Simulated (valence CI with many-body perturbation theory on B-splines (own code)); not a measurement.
Md³⁷⁺: electric-dipole lines

Level of theory: relativistic CI+MBPT: four valence electrons over a frozen Dirac-Fock core [Kr] 4d10 4f14, a basis of 11 s, 11 p, 9 d, 7 f, 5 g, 2 h, 1 i functions for each j, with the one-electron correlation potential Σ1, the two-electron term Σ2, the three-electron term Σ3, Breit, model QED; selected CI, second order for the rest (own B-spline code, finite nucleus).

The last digits are not significant, and no measured levels were compared; by estimate large intervals hold to a few tenths of a per cent, small ones and those within an open d or f shell to about a per cent. The list stops below the first excitations out of the core.

Lines 1 to 5 of 5 in falling wavelength, among levels below 2110900 cm⁻¹, chosen from the strongest by gf and those to the six lowest levels. Wavelengths and rates use the calculated energies. Electric multipoles are in the length gauge, E1 and E2 with the static RPA response of the core. Weak lines are less certain than strong ones. Lines between different terms over intervals too small for the method are left out, as are lines whose strength nearly cancels.

Levels are named by their leading jj configuration (3d3/2^4 stands for four electrons in 3d with j = 3/2), which in mixed levels can hold well under half, so a name can repeat and another be missing.

```csv
λ vac (Å),Upper,Lower,A (s⁻¹),S (a.u.)
149.1,(5s 5p1/2^2 5p3/2) J=2,(5s^2 5p1/2 5p3/2) J=2,1.46e+10,1.20e-01
143.8,(5s 5p1/2^2 5p3/2) J=2,(5s^2 5p1/2 5p3/2) J=1,1.62e+10,1.19e-01
132.9,(5s 5p1/2^2 5p3/2) J=1,(5s^2 5p1/2 5p3/2) J=2,4.47e+10,1.56e-01
128.7,(5s 5p1/2^2 5p3/2) J=1,(5s^2 5p1/2 5p3/2) J=1,1.21e+10,3.82e-02
54.93,(5s 5p1/2^2 5p3/2) J=1,(5s^2 5p1/2^2) J=0,8.25e+11,2.02e-01
```

The calculation behind this took 92 s (wall time) on one thread of Intel Xeon Platinum 8488C (Sapphire Rapids). The host was shared with other jobs.
